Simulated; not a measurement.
Polarisability of neutral polonium, [Hg] 6p4, at imaginary frequency. Method: non-relativistic Kohn-Sham, LDA (Slater exchange, VWN5 correlation), spin-polarised, spherical densities, point nucleus; open shells are filled with parallel spins first (spin-orbit coupling, left out, can overturn this in heavy ions); relativity is left out, which matters for an element this heavy; computed with a radial shooting solver on a logarithmic mesh with Libxc functionals. Response by self-consistent Sternheimer equations with the Hartree and adiabatic LDA kernel.

| w (hartree) | alpha1(iw) (bohr^3) |
|---|---|
| 0.00266 | 48.53 |
| 0.0143 | 48.43 |
| 0.0360 | 47.84 |
| 0.0697 | 46.06 |
| 0.118 | 42.23 |
| 0.186 | 35.94 |
| 0.280 | 27.93 |
| 0.413 | 19.78 |
| 0.605 | 12.91 |
| 0.892 | 7.933 |
| 1.35 | 4.658 |
| 2.12 | 2.577 |
| 3.59 | 1.243 |
| 6.94 | 0.4565 |
| 17.5 | 0.1072 |

Static values: alpha1 = 48.54 bohr^3 (7.192 angstrom^3; uncoupled 79.72). The dipole shielding factor is 1.000, as the force sum rule N/Z = 1.000 demands. Recommended static value: 44 bohr^3 (Schwerdtfeger and Nagle, 2023 table).

The calculation behind this took 1.8 s of wall time on one thread (processor not recorded).
